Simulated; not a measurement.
Consider the formal loss of a carbene: `CB(C)C[SiH3]` → `CB(C)[SiH3]` + `[CH2]` (triplet).

Program: an electronic-structure code. Geometries: PBE0-D4/def2-TZVP. ΔE: electronic, gas phase. CBS: MP2 limit from def2 TZ/QZ plus the TZ coupled-cluster correction, frozen cores. This one scheme is used for every species. DFT in def2-TZVPP. B3LYP here is the variant with VWN-RPA as its local correlation; programs differ in this. Triplets are unrestricted, without spin–orbit coupling. Each species was taken in one conformer, which may not be the lowest.

Question: Is it downhill or uphill in electronic energy at CCSD(T)/CBS, and by how much? (An estimate is asked.)

Answer: The calculation gave: Uphill: ΔE = +517.1 kJ/mol.

Question: What do these levels give: BLYP-D4, r2SCAN-D4, B97M-V, B3LYP, CCSD/def2-TZVPP, MP2/CBS(def2)? (Estimate.)

Answer: The calculation gave: BLYP-D4 503.4, r2SCAN-D4 493.6, B97M-V 514.4, B3LYP 493.1, CCSD/def2-TZVPP 493.8, MP2/CBS(def2) 538.0 kJ/mol.

Question: What do rigid-rotor, harmonic-oscillator terms from PBE0-D4/def2-TZVP frequencies (298.15 K, 1 bar) make of the CCSD(T)/CBS value? (An estimate is asked.)

Answer: the program gave: ΔZPE = -29.2 kJ/mol, ΔH = +495.1 kJ/mol, ΔS = 170 J/(mol·K), ΔG = +444.5 kJ/mol. Open shells count their whole term as degenerate. Modes under 50 cm⁻¹ make the entropy rough.

Largest T1 diagnostic among the species: 0.011.

Leaving LDA and LC-ωPBE aside and taking each functional with its dispersion term where it has one, the values, not all of them listed here, spread over 32.5 kJ/mol, from r2SCAN0-D4 to ωB97X-V. LDA lies +77.8 kJ/mol from PBE without D4. From BLYP to BHLYP (50 % exact exchange), in def2-TZVPP and without D4, ΔE moves by +3.3 kJ/mol.

Wall times of runs on species here (3 to 16 atoms): BLYP-D4/def2-TZVPP single point (3 runs), 0.45 to 3.1 s each; r2SCAN-D4/def2-TZVPP single point (3 runs), 0.91 to 7 s each; B97M-V/def2-TZVPP single point (3 runs), 1.1 to 13 s each; PBE0-D4/def2-TZVP vibrational analysis (3 runs), 1.9 s to 4.9 min each. They ran on 2 to 4 threads of various AMD EPYC and Arm Neoverse processors. The hosts were shared with other jobs. The program was a development build.
